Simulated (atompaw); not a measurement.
# An all-electron radial function and its pseudo partner (neptunium)

Columns: radius, all-electron u(r) and pseudo u(r) of the 6p shell (level -37.29 eV) of neptunium in the configuration [Xe] 4f14 5d10 5f4 6s2 6p6 6d1 7s0 7p0; PBEsol, scalar-relativistic, PAW (atompaw) scheme, atompaw 4.2.0.5.

```csv
r (bohr),all-electron,pseudo
0.115,-0.2222,0.0131
0.231,0.2829,0.0520
0.346,0.1421,0.1137
0.462,-0.2814,0.1954
0.577,-0.4725,0.2907
0.692,-0.3901,0.3946
0.808,-0.1473,0.5017
0.923,0.1384,0.6041
1.038,0.4004,0.6969
1.154,0.6098,0.7757
1.269,0.7559,0.8355
1.385,0.8458,0.8748
1.500,0.8878,0.8921
1.615,0.8931,0.8884
1.731,0.8714,0.8657
1.846,0.8312,0.8274
1.962,0.7787,0.7770
2.077,0.7198,0.7193
2.192,0.6580,0.6579
2.308,0.5954,0.5954
2.423,0.5351,0.5351
2.538,0.4778,0.4778
2.654,0.4238,0.4238
2.769,0.3745,0.3745
2.885,0.3292,0.3292
3.000,0.2886,0.2886
```

**Question.** How many radial nodes do the two functions have?

**Answer.** The all-electron 6p function has n − l − 1 = 4 (the table is too coarse to show those close to the nucleus); the pseudo-wave has 0, since the states of the same l below it are removed with the core.

**Question.** At about which radius was the pseudo-wave matched?

**Answer.** 2.40 bohr. The columns agree to 0.0005 from 2.08 bohr on; several derivatives are matched, so the curves merge somewhat inside the radius.

**Question.** Is the pseudo-wave norm-conserving?

**Answer.** No, it belongs to a PAW set: the norm inside the radius is not constrained, and the difference is carried by the augmentation charge.

Cost: the atompaw run behind this took 8.9 s on one thread (processor not recorded).
